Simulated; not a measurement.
All-electron atom: Np2+ in [Rn] 5f5. All-electron calculation, scalar-relativistic Kohn-Sham, PBE, spin-polarised, spherical densities, finite nucleus; open shells are filled with parallel spins first (spin-orbit coupling, left out, can overturn this in heavy ions); Fermi nuclear charge, rms radius 5.7436 fm. Program: a radial shooting solver on a logarithmic mesh with Libxc functionals.

Normalised radial functions P(r) = r R(r), r in bohr:

```
   r/bohr * 5d up, o 5f up, + 7s up (the largest magnitude, 1.26, reaches the edge; | marks zero, & curves that meet)
 0.001908                             &+
 0.002239                             &+
 0.002606                             &+
 0.003059                             &+
 0.003589                             &+
 0.004179                             &+
 0.004904                             &+
 0.005754                             &+
 0.006753                             &+
 0.007861                             &+
 0.009226                             &+
  0.01083                             &+
   0.0127                             &
  0.01479                             &*
  0.01736                             &*
  0.02037                            +o*
   0.0239                            +o *
  0.02783                            +o  *
  0.03265                           + o   *
  0.03832                           + o    *
  0.04461                            +o     *
  0.05235                            +|o      *
  0.06143                             +o       *
  0.07209                             |+o       *
  0.08393                             | &        *
  0.09849                             | +o      *
   0.1156                             | +  o  *
   0.1356                             |+  * o
   0.1579                            *+      o
   0.1853                      *    + |        o
   0.2175                 *        +  |        o
   0.2531              *           +  |        o
   0.2971               *           + |       o
   0.3486                   *         +    o
   0.4091                           * |o+
   0.4763                          o  |   +   *
   0.5589                     o       |   +             *
   0.6559                o            |  +                    *
   0.7697             o              +|                          *
    0.896           o             +   |                         *
    1.052          o           +      |                    *
    1.234           o          +      |              *
    1.448             o          +    |         *
    1.686               o             +    *
    1.978                  o          |  * +
    2.322                    o        |*       +
    2.703                       o     *           +
    3.172                         o   *             +
    3.722                          o  *            +
    4.368                           o *         +
    5.085                            o*      +
    5.967                             &   +
    7.002                             & +
    8.217                             &+
    9.566                             &
    11.23                             &
```

5d up: eigenvalue -114.42 eV, 2 radial nodes at r = 0.154, 0.420 bohr, <r> = 0.866 bohr, 90 % of the charge inside 1.26 bohr. 5f up: eigenvalue -15.257 eV, 1 radial node at r = 0.429 bohr, <r> = 1.44 bohr, 90 % of the charge inside 2.35 bohr. 7s up (empty): eigenvalue -14.640 eV, 6 radial nodes at r = 0.0151, 0.0622, 0.160, 0.350, 0.743, 1.71 bohr, <r> = 3.52 bohr, 90 % of the charge inside 5.01 bohr.

Run time: the run behind this took 0.29 s (wall time) on one thread (processor not recorded).
